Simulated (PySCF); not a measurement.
C4H11AlFN (SMILES CC(C)[NH][Al]([CH3])[F]), singlet, geometry from GFN2-xTB (such geometries of metal compounds can be far from the true shape), atoms displaced at random by about 0.03 Å a coordinate; DF-HF/STO-3G, gradient in PySCF.

PySCF was given this input:
```python
from pyscf import gto, scf

mol = gto.Mole()
mol.atom = '''
    Al    0.514315    0.276892    1.019761
    F    -0.023076   -0.957955    1.957502
    C     1.589364    1.773082    1.998051
    H     2.537103    1.778840    1.540533
    H     1.683715    1.455776    3.091499
    H     1.112977    2.694711    1.838757
    N     0.352599    0.347340   -0.749116
    C    -0.306199   -0.447702   -1.704058
    C    -0.887200   -1.670551   -1.069744
    C    -1.497326    0.389544   -2.388757
    H     0.813462    1.212393   -1.205413
    H     0.322175   -0.725223   -2.552055
    H    -1.385741   -2.329701   -1.799513
    H    -0.039220   -2.221988   -0.582655
    H    -1.593894   -1.420754   -0.332506
    H    -2.033250   -0.215681   -3.076022
    H    -2.198530    0.714067   -1.533034
    H    -1.165925    1.294504   -2.830478
'''
mol.basis = 'sto-3g'
mol.charge = 0
mol.spin = 0
mol.verbose = 3
mol.build()

mf = scf.RHF(mol)
mf = mf.density_fit(auxbasis='def2-universal-jkfit')
mf.kernel()
g = mf.nuc_grad_method()
grad = g.kernel()
```

The log (banner, timings and long lists left out):

```
converged SCF energy = -546.901214942936
--------------- DFRHF gradients ---------------
         x                y                z
0 Al    -0.0283166915    -0.0333912528    -0.0204349265
1 F    -0.0046091892    -0.0166378278     0.0193542877
2 C     0.0514831588     0.1125478146    -0.0053298112
3 H    -0.0297315551    -0.0068206832     0.0052941897
4 H     0.0034651666    -0.0262680035     0.0445687175
5 H     0.0099903166    -0.0306753027    -0.0084671727
6 N    -0.0646642709    -0.0753892417    -0.0518128449
7 C     0.0529033616    -0.0352389248     0.0732654909
8 C    -0.0325433051     0.0645619815     0.0042654762
9 C     0.0135097778     0.0059462579    -0.0909745871
10 H     0.0260427805     0.0469767119    -0.0208467546
11 H    -0.0109107227     0.0071107263    -0.0022382560
12 H    -0.0104087028    -0.0085741827    -0.0092103005
13 H     0.0283518819    -0.0065765864     0.0117328327
14 H     0.0217610886    -0.0085423823    -0.0252205611
15 H     0.0123754776     0.0093650123     0.0177733290
16 H    -0.0251536945     0.0171524683     0.0413971322
17 H    -0.0135448781    -0.0155465849     0.0168837587
----------------------------------------------
```
